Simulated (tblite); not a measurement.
Species: C₈H₈O (charge +1 and doublet state).
Numbering: `[CH:1]1[CH:2]=[C:3]2[O:4][CH2:5][CH2:6][C:7]2=[CH:8][CH+:9]1` (hydrogens: H10 on C1; H11 on C2; H12, H13 on C5; H14, H15 on C6; H16 on C8; H17 on C9)
Bond orders are those of one Lewis drawing.

Computed with GFN2-xTB (tblite), gas phase: L-BFGS steps from a force-field or distance-geometry start until the largest atomic force falls under 0.01 eV/Å.

Geometry at step 9:
```
atom  x, y, z in Å
C1      2.3369   -0.4010   -0.0914
C2      1.3421   -1.3525   -0.0977
C3      0.0201   -0.8892   -0.0529
O4     -1.0718   -1.6134    0.0086
C5     -2.1816   -0.7462    0.2335
C6     -1.7408    0.6371   -0.2578
C7     -0.2701    0.5276   -0.0955
C8      0.7346    1.4596    0.0309
C9      2.0404    0.9729    0.0509
H10     3.3664   -0.7164   -0.1672
H11     1.5601   -2.4050   -0.0159
H12    -3.0866   -1.1537   -0.2165
H13    -2.2792   -0.7407    1.3295
H14    -2.1758    1.4835    0.2650
H15    -1.9781    0.7874   -1.3252
H16     0.5262    2.5260    0.0935
H17     2.8504    1.6361    0.2983
```

**Question.** Give the atomic forces at this geometry.

**Answer.** 
```tsv
atom	Fx (eV/Å)	Fy (eV/Å)	Fz (eV/Å)
C1	-0.095	-0.005	-0.017
C2	0.034	0.020	0.250
C3	-0.054	0.200	-0.183
O4	0.102	0.185	0.014
C5	0.121	-0.012	-0.050
C6	0.118	0.037	0.142
C7	0.031	0.007	-0.133
C8	-0.025	-0.068	-0.198
C9	0.023	-0.105	0.278
H10	0.013	0.049	0.140
H11	-0.023	-0.030	-0.239
H12	0.089	-0.082	-0.056
H13	-0.400	0.099	-0.005
H14	-0.128	-0.002	0.172
H15	-0.009	-0.135	0.154
H16	0.059	-0.347	-0.018
H17	0.144	0.188	-0.250
```

The largest, 0.41 eV/Å, acts on H13; the rms over all components is 0.140 eV/Å. The forces sum to zero within rounding, as they must for an isolated molecule in no field.

**Question.** Give the force on H13 in Eh/bohr and in nN.

**Answer.** 0.412 eV/Å ÷ 51.422 = 0.00801 Eh/bohr, and 0.412 eV/Å × 1.602 = 0.66 nN.

**Question.** How far is this geometry from the end of the optimisation?

**Answer.** 0.236 eV above it, and 0.343 Å rms away after alignment. The bonds farthest from their final lengths, with half the difference of the two atoms' forces along the bond (positive lengthens):

```tsv
bond	now (Å)	final (Å)	force along bond (eV/Å)
C3–C7	1.447	1.435	-0.10
O4–C5	1.426	1.416	-0.07
C8–H16	1.088	1.079	-0.14
C6–H15	1.104	1.095	0.00
C6–H14	1.086	1.095	+0.04
C5–H12	1.090	1.097	+0.03
```

The angle farthest from its final value is O4–C5–H13, 103.2° against 107.7°.

Of the 2 listed bonds off by 0.010 Å or more, this force points towards the final length in 2.

What follows is the cost of the whole relaxation. Hardware: an Arm Neoverse V1 with one thread, shared host. Cost: 0.39 s wall.
